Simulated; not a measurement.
Values are calculated unless marked as measured or tabulated.
Effect of the nuclear size on the radium ion Ra+, [Rn] 7s1. Level of theory: Dirac Kohn-Sham, LDA (Slater exchange, Perdew-Wang correlation), spin-unpolarised, spherical densities, finite nucleus; Fermi nuclear charge, rms radius 5.7211 fm (a radial shooting solver on a logarithmic mesh with Libxc functionals). The rms radius is varied about that value; shifts are against it.

\begin{tabular}{lrrrrrrrrr}
rms radius (fm) & total energy shift (eV) & density at nucleus (e/bohr^3) & 1s1/2 shift (meV) & 2s1/2 shift (meV) & 5p1/2 shift (meV) & 6s1/2 shift (meV) & 6p1/2 shift (meV) & 7s1/2 shift (meV) & 7p1/2 (empty) shift (meV) \\ \hline
5.0975 & -50.3 & 4.683e+06 & -19700 & -3180 & -0.004 & -7.56 & 0.665 & -0.842 & 0.262 \\
5.2577 & -37.6 & 4.61e+06 & -14800 & -2380 & -0.005 & -5.66 & 0.498 & -0.631 & 0.196 \\
5.7211 & 0 & 4.415e+06 & 0.000 & 0.000 & 0.000 & 0.000 & 0.000 & 0.000 & 0.000 \\
5.9671 & 20.6 & 4.321e+06 & 8080 & 1300 & 0.006 & 3.10 & -0.272 & 0.345 & -0.107 \\
7.1228 & 123 & 3.947e+06 & 48200 & 7770 & 0.066 & 18.5 & -1.62 & 2.06 & -0.638 \\
\end{tabular}

Slopes of the eigenvalues against <r^2> in GHz/fm^2, as finite differences over the two radii next to the reference (eigenvalue slopes, not the field-shift constants of lines): 1s1/2 693000, 2s1/2 112000, 6s1/2 266, 6p1/2 -23.4, 7s1/2 29.6, 7p1/2 (empty) -9.20.

Run times: 5 timed runs behind this took 0.18 to 0.19 s of wall time each (median 0.18 s), on one thread (processor not recorded).
